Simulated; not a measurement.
Gas-phase electronic energies from the program, PBE0-D4/def2-TZVP geometries. CBS: MP2 limit from def2 TZ/QZ plus the TZ coupled-cluster correction, frozen cores. DFT in def2-TZVPP. For V outer-core shells are correlated without core-valence functions, which leaves a few kJ/mol of doubt a bond. Scalar relativity is left out up to krypton. One conformer a species, not always the lowest.

Reaction (formal exchange of groups at a C–O bond): `C[O][V](=[O])([OH])[OH]` + `CO[SiH2]P` → `CCO[SiH2]P` + `[O]=[V]([OH])([OH])[OH]`

```json
{"species": "`C[O][V](=[O])([OH])[OH]`", "r2SCAN-D4 energy (Eh)": "-1286.17187"}
{"species": "`CO[SiH2]P`", "r2SCAN-D4 energy (Eh)": "-748.36822"}
{"species": "`CCO[SiH2]P`", "r2SCAN-D4 energy (Eh)": "-787.67692"}
{"species": "`[O]=[V]([OH])([OH])[OH]`", "r2SCAN-D4 energy (Eh)": "-1246.88577"}
```

Task: Work out ΔE.

Result: ΔE = (-787.67692) + (-1246.88577) − (-1286.17187) − (-748.36822) = -0.02260 Eh = -59.3 kJ/mol. CCSD(T)/CBS gives -62.6 kJ/mol.

Largest T1 diagnostic among the species: 0.032, so the coupled-cluster value is less sure than usual.

From PBE to PBE0 (25 % exact exchange), in def2-TZVPP and without D4, ΔE moves by −4.3 kJ/mol.

Wall-clock times of runs on species here: CCSD(T)/def2-TZVPP single point (4 runs), 13 s to 6.5 min each. They ran on 3 to 4 threads of various Arm Neoverse and Intel Xeon processors (where recorded), plus one NVIDIA H100 GPU for one of the runs. Some shared hosts and GPUs; development build.
